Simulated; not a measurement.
No+, configuration [Rn] 5f14 7s0.5 6d0.5 (fractional occupations, a model configuration). All-electron calculation, scalar-relativistic Kohn-Sham, SOGGA, spin-unpolarised, spherical densities, finite nucleus; Fermi nuclear charge, rms radius 5.9 fm (estimated from 0.836 A^(1/3) + 0.57 fm). Program: a radial shooting solver on a logarithmic mesh with Libxc functionals.

Local quantities along the radius. ELF = 1/(1 + alpha^2) is the electron localisation function; alpha = (tau - tau_W)/tau_unif compares the Pauli kinetic energy density with that of the uniform gas. tau is taken from the large components.

```
   r/bohr * ELF (the largest magnitude, 1, reaches the edge; | marks zero)
 0.001122 |                                                      *
 0.001328 |                                                      *
 0.001558 |                                                      *
 0.001843 |                                                      *
  0.00218 |                                                      *
 0.002559 |                                                      *
 0.003027 |                                                      *
  0.00358 |                                                      *
 0.004202 |                                                      *
  0.00497 |                                                     *
  0.00588 |                                                    *
   0.0069 |                                                   *
 0.008162 |                                               *
 0.009578 |                                        *
  0.01133 |                              *
   0.0134 |                     *
  0.01573 |                  *
  0.01861 |                   *
  0.02201 |                         *
  0.02583 |                                 *
  0.03055 |                                       *
  0.03614 |                                        *
  0.04241 |                                     *
  0.05017 |                            *
  0.05888 |                    *
  0.06965 |                   *
  0.08239 |                           *
  0.09669 |                                   *
   0.1144 |                                     *
   0.1353 |                              *
   0.1588 |                   *
   0.1878 |                   *
   0.2204 |                              *
   0.2607 |                                      *
   0.3084 |                                    *
   0.3619 |                        *
   0.4282 |               *
   0.5065 |                      *
   0.5944 |                                 *
   0.7031 |                                 *
   0.8317 |                            *
    0.976 |                        *
    1.155 |                         *
    1.355 |                           *
    1.603 |                          *
    1.896 |                     *
    2.225 |             *
    2.632 |     *
    3.113 |  *
    3.654 | *
    4.322 | *
    5.113 | *
        6 |*
    7.097 *
    8.329 *
    9.853 *
```

On this mesh the ELF has minima near r = 0.016, 0.070, 0.16, 0.43 bohr, which separate the shells, and maxima near 0.036 (0.75), 0.11 (0.69), 0.26 (0.70), 0.70 (0.62), 1.4 (0.51).

The run behind this took 0.21 s on one thread (processor not recorded).
